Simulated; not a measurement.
Reactions of `[SiH3][GeH2][SiH2][GeH2][GeH3]`.

Program: an electronic-structure code. Geometries: PBE0-D4/def2-TZVP. ΔE: electronic, gas phase. CCSD(T)/CBS is the MP2 limit (def2-TZVPP, def2-QZVPP) plus CCSD(T) − MP2 in def2-TZVPP, frozen cores. Functionals use def2-TZVPP. For Ge outer-core shells are correlated without core-valence functions, which leaves a few kJ/mol of doubt a bond. Scalar relativity is left out up to krypton. Each species was taken in one conformer, which may not be the lowest. Close contacts that the SMILES don't draw, and that count in the energies: O···B 1.68 Å in `BCO`.

| reaction | CCSD(T)/CBS(def2) (kJ/mol) |
| --- | --- |
| `[SiH3][GeH2][SiH2][GeH2][GeH3]` + `Cl[SiH]1C=C1` → `[SiH3][Si]1(Cl)C=C1` + `[GeH3][SiH2][GeH2][GeH3]` | 18 |
| `[SiH3][GeH2][SiH2][GeH2][GeH3]` + `O[CH2][AlH][Cl]` → `[SiH3]O[CH2][AlH][Cl]` + `[GeH3][SiH2][GeH2][GeH3]` | ? |
| `[SiH3][GeH2][SiH2][GeH2][GeH3]` + `NB(F)F` → `FB(F)N[SiH3]` + `[GeH3][SiH2][GeH2][GeH3]` | -17 |
| `[SiH3][GeH2][SiH2][GeH2][GeH3]` + `[SiH3]B1C[SiH2]1` → `[SiH3]B1C[SiH]1[SiH3]` + `[GeH3][SiH2][GeH2][GeH3]` | ? |
| `[SiH3][GeH2][SiH2][GeH2][GeH3]` + `BN[SiH3]` → `[SiH3]BN[SiH3]` + `[GeH3][SiH2][GeH2][GeH3]` | 48 |
| `[SiH3][GeH2][SiH2][GeH2][GeH3]` + `BCO` → `BCO[SiH3]` + `[GeH3][SiH2][GeH2][GeH3]` | -58 |

Q: Fill in the missing values. (Estimate.)

A: The calculation gave: `[SiH3][GeH2][SiH2][GeH2][GeH3]` + `O[CH2][AlH][Cl]` → `[SiH3]O[CH2][AlH][Cl]` + `[GeH3][SiH2][GeH2][GeH3]`: -70.0 kJ/mol; `[SiH3][GeH2][SiH2][GeH2][GeH3]` + `[SiH3]B1C[SiH2]1` → `[SiH3]B1C[SiH]1[SiH3]` + `[GeH3][SiH2][GeH2][GeH3]`: +13.8 kJ/mol.

Largest T1 diagnostic: 0.015, for `[SiH3]B1C[SiH]1[SiH3]`.

Wall-clock times of runs on species here (6 to 17 atoms): PBE0-D4/def2-TZVPP single point (14 runs), 1 to 4.1 s each on 2 to 4 threads, plus one NVIDIA H100 GPU for 2 of the runs; PBE0-D4/def2-TZVP vibrational analysis (10 runs), 32 s to 5.2 min each on 2 to 4 threads, plus one NVIDIA H100 GPU for one of the runs. They ran on various Arm Neoverse and Intel Xeon processors (where recorded). Some hosts and some GPUs were shared with other jobs. The program was a development build.
